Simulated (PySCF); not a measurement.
Isomers of C8H7F3O2. Method: PBE0-D3(BJ)/def2-SVP geometry optimisation, gas phase (PySCF). Energies are electronic, without zero-point or thermal terms, for one conformer each. No frequencies were run at this level. Point groups hold within 0.08 Å.

**Question.** Order them by energy at this level, lowest first, and give relative energies in kcal/mol.
A. `[CH2:1]=[C:2]1[CH:3]=[CH:4]/[C:5]1=[C:6](/[O:7][CH3:8])[O:9][C:10]([F:11])([F:12])[F:13]` with C5–C6–O7–C8 -133°, C5–C6–O9–C10 -96°
B. `[OH:1][CH2:2][c:3]1[cH:4][cH:5][c:6]([O:7][C:8]([F:9])([F:10])[F:11])[cH:12][cH:13]1` with H–O1–C2–C3 57°, O1–C2–C3–C4 30°, C5–C6–O7–C8 7°

**Answer.** B (0.0), A (70.7).

As drawn, the lower has an aromatic ring and an O–H bond, which the higher lacks; the higher has a four-membered ring and a C=C bond outside aromatic rings, which the lower lacks.

```json
{"SMILES": "OCc1ccc(OC(F)(F)F)cc1", "E (Eh)": "-757.70521", "E rel (kcal/mol)": "0.0", "dipole (D)": "1.84", "point group": "C1", "A, B, C (MHz)": "2294, 359.8, 331.2"}
{"SMILES": "C=C1C=C/C1=C(/OC)OC(F)(F)F", "E (Eh)": "-757.59251", "E rel (kcal/mol)": "70.7", "dipole (D)": "1.53", "point group": "C1", "A, B, C (MHz)": "1298, 584.0, 451.0"}
```

Run times: of two timed runs behind this (PBE0-D3(BJ)/def2-SVP geometry optimisation; inputs of 20 atoms), the shorter took 3.9 min of wall time and the longer 4.6 min, on one thread of Intel Xeon Platinum 8488C. The hosts were shared with other jobs.
